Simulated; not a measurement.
Species: Am XCII. Configuration: [He] 2s2 (the NIST ground configuration).

Calculated with a radial shooting solver on a logarithmic mesh with Libxc functionals: scalar-relativistic Kohn-Sham, PBE, spin-unpolarised, spherical densities, point nucleus.

Energy parts (eV):
total: -354372.63
kinetic: 483581.31
electron-nucleus: -842922.08
Hartree: 7673.67
exchange-correlation: -2705.54

Orbitals (lengths in bohr, moments of r in powers of bohr):
orbital  occ.  eigenvalue (eV)      <r>
1s          2        -138659.8  0.01294
2s          2        -35053.03  0.05272

The highest occupied level is 2s at -35053 eV. Summed over all electrons, <r^2> = 0.007080 bohr^2, which gives a Langevin (diamagnetic) susceptibility term of -0.00561 x 10^-6 cm^3/mol. For comparison, the ionisation energy in NIST's Atomic Spectra Database is 35100 eV (theoretical). In exact Kohn-Sham theory the highest level is minus the ionisation energy; the functional's error, spin-orbit coupling or QED terms that a run lacks, the filling of open shells and the uncertainty of a tabulated value can all part the two.

Beside tabulated values, note that scalar-relativistic runs lack spin-orbit coupling.

Timing: the calculation behind this took 0.06 s of wall time on one thread (processor not recorded).
